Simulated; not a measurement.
Reactions of `B[SiH2]B(C)[SiH3]`.

Program: an electronic-structure code. Geometries: PBE0-D4/def2-TZVP. ΔE: electronic, gas phase. CBS: MP2 limit from def2 TZ/QZ plus the TZ coupled-cluster correction, frozen cores. This one scheme is used for every species. Functionals use def2-TZVPP. For As outer-core shells are correlated without core-valence functions, which leaves a few kJ/mol of doubt a bond. Scalar relativity is left out up to krypton. One conformer a species, not always the lowest. Close contacts that the SMILES don't draw, and that count in the energies: Cl···B 2.17 Å in `C[SiH2]BCCl`; Cl···B 2.32 Å in `CB([SiH3])CCl`; Cl···B 2.28 Å in `B[SiH2][SiH2]Cl`; F···B 1.84 Å in `B[SiH2][SiH2]CF`.

| reaction | HF/CBS(def2) (kJ/mol) | PBE0-D4 (kJ/mol) | CCSD(T)/CBS(def2) (kJ/mol) |
| --- | --- | --- | --- |
| `B[SiH2]B(C)[SiH3]` + `C=CCN[SiH3]` → `BN([SiH3])CC=C` + `CB([SiH3])[SiH3]` | -158 | -153 | -161 |
| `B[SiH2]B(C)[SiH3]` + `C[SiH2]BCCl` → `B[SiH2]B[SiH2]C` + `CB([SiH3])CCl` | -10 | 5 | 1 |
| `B[SiH2]B(C)[SiH3]` + `CCO[SiH3]` → `B[SiH2]OCC` + `CB([SiH3])[SiH3]` | 5 | 14 | 14 |
| `B[SiH2]B(C)[SiH3]` + `FC[SiH2][SiH3]` → `BC(F)[SiH2][SiH3]` + `CB([SiH3])[SiH3]` | -23 | -32 | -30 |
| `B[SiH2]B(C)[SiH3]` + `F[SiH2]Cl` → `CB(F)[SiH3]` + `B[SiH2][SiH2]Cl` | 25 | -25 | -6 |
| `B[SiH2]B(C)[SiH3]` + CH₃OH → `B[SiH2]OC` + `CB[SiH3]` | -127 | -72 | -87 |
| `B[SiH2]B(C)[SiH3]` + `N[SiH](F)F` → `BN[SiH](F)F` + `CB([SiH3])[SiH3]` | -159 | -142 | -147 |
| `B[SiH2]B(C)[SiH3]` + `C[AsH][SiH3]` → `B[SiH2][AsH]C` + `CB([SiH3])[SiH3]` | 0 | 4 | 4 |
| `B[SiH2]B(C)[SiH3]` + `C[SiH](F)CCl` → `CB([SiH3])CCl` + `B[SiH2][SiH](C)F` | -9 | -22 | -17 |
| `B[SiH2]B(C)[SiH3]` + `FC[SiH2]S` → `CB([SiH3])S` + `B[SiH2][SiH2]CF` | -29 | -74 | -68 |

Largest T1 diagnostic: 0.015, for `B[SiH2]B(C)[SiH3]`.

Wall times of runs on species here (5 to 16 atoms): PBE0-D4/def2-TZVPP single point (26 runs), 1.2 to 7 s each on 2 to 4 threads, plus one NVIDIA H100 GPU for one of the runs; CCSD(T)/def2-TZVPP single point (26 runs), 2.5 s to 9.3 min each on 2 to 4 threads, plus one NVIDIA H100 GPU for 2 of the runs. They ran on various AMD EPYC, Arm Neoverse and Intel Xeon processors (where recorded). Some hosts and some GPUs were shared with other jobs. The program was a development build.
